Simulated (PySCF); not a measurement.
# Bk⁶⁶⁺: ionisation energy

Bk⁶⁶⁺ [Ar] 3d10 4s2 4p1 [4p1/2^1, M_J = 1/2] → Bk⁶⁷⁺ [Ar] 3d10 4s2, as a difference of total energies. Calculation: PySCF 2.14, in an even-tempered Gaussian basis (15 s from 13 bohr⁻², ratio 2.8; 14 p from 17 bohr⁻², ratio 2.8; 8 d from 29 bohr⁻², ratio 2.8; 4 f from 66 bohr⁻², ratio 3); the two-component X2C-1e Hamiltonian. Correlated levels: [Ne] frozen; the 76 highest virtual spinors dropped. "Screened" scales the spin-orbit matrix elements by Boettger's factors to mimic the two-electron term; Breit and QED terms are absent.

| method | ionisation energy (eV) |
| --- | --- |
| GHF (spin-free) | 4716.2 |
| GMP2 (spin-free) | 4717.1 |
| GHF (screened spin-orbit) | 5025.0 |
| GMP2 (screened spin-orbit) | 5025.5 |

Breit and QED terms and the two-electron picture change are absent.

The spin-free rows lack the spin-orbit shift.

For comparison: 5040 ± 40 eV (theoretical estimate listed by NIST; NIST Atomic Spectra Database, ionization energies).
